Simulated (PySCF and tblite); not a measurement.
Electronic barriers of bond rotations, on GFN2-xTB stationary points: by GFN2-xTB itself (tblite) and by PBE0/pcSseg-1 + D3(BJ) single points (PySCF). Paths on which the two differ by 5 kcal/mol or more were left out, since the structures then suit only one of them.

```
                                                  molecule                                                                            motion  GFN2-xTB (kcal/mol)  DFT (kcal/mol)
                                 [CH3:1][S:2][S:3][SiH3:4]     rotation about the S2–S3 bond (torsion C1–S2–S3–Si4 from 96° to 264°, rising)                  1.8             4.7
                     [CH3:1][CH2:2][As:3]([CH3:4])[SiH3:5]  rotation about the C2–As3 bond (torsion C1–C2–As3–C4 from -170° to -50°, rising)                  2.1             2.5
             [CH2:1]=[C:2]([CH3:3])[BH:4][NH:5][BH:6][F:7]      rotation about the B4–C2 bond (torsion N5–B4–C2–C1 from -47° to 47°, rising)                  2.3             2.3
           [CH2:1]=[C:2]([CH3:3])[B:4]([Br:5])[S:6][CH3:7]      rotation about the B4–C2 bond (torsion Br5–B4–C2–C1 from 0° to 180°, rising)                  3.6             4.1
                    [CH:1]#[C:2][C:3](=[O:4])[O:5][SiH3:6]     rotation about the C3–O5 bond (torsion C2–C3–O5–Si6 from -180° to 0°, rising)                  4.4             7.0
    [CH3:1]/[CH:2]=[CH:3]\[CH:4]=[C:5](/[F:6])[BH:7][Cl:8]    rotation about the C3–C4 bond (torsion C2–C3–C4–C5 from -180° to -43°, rising)                  6.2             8.3
           [BH2:1][c:2]1[cH:3][cH:4][o:5][c:6]1[BH:7][F:8]       rotation about the B7–C6 bond (torsion F8–B7–C6–C2 from 0° to 180°, rising)                  6.3               ?
                         [CH3:1][C:2](=[O:3])[O:4][GeH3:5]     rotation about the C2–O4 bond (torsion C1–C2–O4–Ge5 from -180° to 0°, rising)                 10.6            11.2
[O:1]=[C:2]([SiH3:3])/[C:4]([Cl:5])=[C:6](\[OH:7])[SiH3:8]    rotation about the C2–C4 bond (torsion O1–C2–C4–Cl5 from -180° to -2°, rising)                 15.6            19.4
```

Q: Fit a straight line to the complete rows and predict the DFT barrier of Bc1ccoc1BF.

A: DFT = 0.82 + 1.136·GFN2 (8 points, rms 1.2 kcal/mol, correlation 0.976). At 6.3 this gives 8.0 kcal/mol; the calculation itself gave 7.5 kcal/mol, so the fit is off by 0.5.

For scale, the study of Bc1ccoc1BF took 59 s on 1 thread of Arm Neoverse V1, on a host shared with other jobs (rough), peak memory 0.76 GiB, launched as `OMP_NUM_THREADS=1 python ens_run.py task.json out`.
